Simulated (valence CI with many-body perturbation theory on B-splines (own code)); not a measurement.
**Pa⁹⁺: fill in the table**

Computed by relativistic CI+MBPT: four valence electrons over a frozen Dirac-Fock core [Xe] 4f14 5d10, radial functions for each j: 7 s, 7 p, 7 d, 7 f, 4 g, 2 h, with the one-electron correlation potential Σ1, the two-electron term Σ2, the three-electron term Σ3, Breit, model QED; selected CI, second order for the rest, scaled by the run's own slope (own B-spline code, finite nucleus).

No measured levels were compared; by estimate levels hold to about 250 cm⁻¹ or 0.2 % of their energy and the worst to 1 %, as in measured heavy ions of charge 2 to 7; those with d or f electrons hold less well. Among the levels kept, up to 350 cm⁻¹ of a level comes from second order outside the variational space, and about a tenth of that is noise between levels of different J, which matters for small intervals. Excitations out of the core, of the other parity, are not computed and may begin above about 64.2 eV (a cautious bound); beyond it only levels of the ground parity were kept, without lifetimes.

| Level | E (cm⁻¹) |
| --- | --- |
| (6s^2 6p1/2^2) J=0 | 0.0 |
| (6s^2 6p1/2 6p3/2) J=1 | 86103 |
| (6s^2 6p1/2 6p3/2) J=2 | 92991 |
| (5f5/2 6s^2 6p1/2) J=3 | ? |
| (5f5/2 6s^2 6p1/2) J=2 | ? |
| (5f7/2 6s^2 6p1/2) J=3 | 171920 |
| (5f7/2 6s^2 6p1/2) J=4 | 174530 |
| (6s^2 6p3/2^2) J=2 | 187580 |
| (6s^2 6p3/2^2) J=0 | 204040 |
| (6s 6p1/2^2 6p3/2) J=2 | 243000 |
| (5f5/2 6s^2 6p3/2) J=3 | 253710 |
| (5f5/2 6s^2 6p3/2) J=4 | 259010 |
| (5f5/2 6s^2 6p3/2) J=2 | ? |
| (5f7/2 6s^2 6p3/2) J=5 | 264410 |
| (5f7/2 6s^2 6p3/2) J=3 | 264970 |
| (5f5/2 6s^2 6p3/2) J=1 | ? |
| (6s 6p1/2^2 6p3/2) J=1 | ? |
| (5f7/2 6s^2 6p3/2) J=4 | 271050 |
| (5f7/2 6s^2 6p3/2) J=2 | ? |
| (5f5/2 6s 6p1/2^2) J=2 | 310440 |

Levels are named by their leading jj configuration (3d3/2^4 stands for four electrons in 3d with j = 3/2), which in mixed levels can hold well under half, so a name can repeat and another be missing.

Problem. The levels stand in rising order. What does the calculation give for the missing energies?

Solution. (5f5/2 6s^2 6p1/2) J=3 160770; (5f5/2 6s^2 6p1/2) J=2 168830; (5f5/2 6s^2 6p3/2) J=2 261270; (5f5/2 6s^2 6p3/2) J=1 265680; (6s 6p1/2^2 6p3/2) J=1 266740; (5f7/2 6s^2 6p3/2) J=2 279280.

Run time: the calculation behind this needed 5.3 min on one thread of Intel Xeon at 2.3 GHz. The host was shared, so the time is rough.
